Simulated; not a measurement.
The first iterations of a band of CH3Cl2In + H2 (9 atoms, charge 0, multiplicity 1).

These are results of an electronic-structure code, RKS PBE-D4/def2-SVP, not measurements.

```json
{
 "movable images": "7",
 "climbing image": "yes",
 "spring": "5.0 eV/Å²",
 "optimiser": "fire",
 "start path": "through a guess of the saddle point",
 "force threshold": "0.05 eV/Å",
 "iteration limit": "60",
 "end points": "relaxed"
}
```

Initial state:

```xyz
9
Properties=species:S:1:pos:R:3
In 0.057 0.092 0.394
C 0.050 0.398 2.528
H -0.893 -0.004 2.940
H 0.925 -0.121 2.960
H 0.120 1.484 2.724
Cl 2.025 -0.022 -0.923
Cl -1.895 -0.063 -0.947
H -0.714 -2.544 0.476
H -0.147 -2.686 0.979
```

Final state:

```xyz
9
Properties=species:S:1:pos:R:3
In -0.190 -0.811 -0.396
C 0.060 -0.223 2.607
H -0.880 0.185 2.186
H 0.138 0.113 3.659
H 0.938 0.167 2.054
Cl 1.760 0.445 -0.864
Cl -2.153 0.500 -0.558
H -0.195 -2.511 -0.152
H 0.049 -1.331 2.594
```

| iteration | highest image above the first end (eV) | largest band force component (eV/Å) |
| --- | --- | --- |
| 1 | 5.089 | 14.749 |
| 2 | 3.035 | 8.443 |
| 3 | 2.567 | 3.252 |
| 4 | 2.281 | 2.608 |
| 5 | 1.871 | 3.754 |
| 6 | 1.708 | 1.627 |
| 7 | 1.597 | 1.352 |
| 8 | 1.474 | 1.343 |
| 9 | 1.514 | 0.761 |
| 10 | 1.577 | 1.002 |
| 11 | 1.667 | 0.590 |
| 12 | 1.779 | 0.972 |
| 13 | 1.770 | 1.184 |
| 14 | 1.842 | 1.084 |
| 15 | 1.958 | 0.794 |
| 16 | 2.026 | 0.734 |
| 17 | 1.959 | 0.827 |
| 18 | 1.959 | 0.728 |

Problem. Does the band converge within its limit, and where does its top end?

Solution. The run converged. It ended after 55 iterations with the highest image 1.940 eV above the first end. Neighbouring images differ by up to 1.8 eV, so the band resolves the path poorly. The order of the stationary point at the top wasn't checked. The orbitals stay closed-shell, which can raise the energy where a bond breaks towards radicals; this wasn't checked here.

Time of the run: 11 min on 2 threads of Arm Neoverse V1 (shared host), peak memory 0.14 GiB.
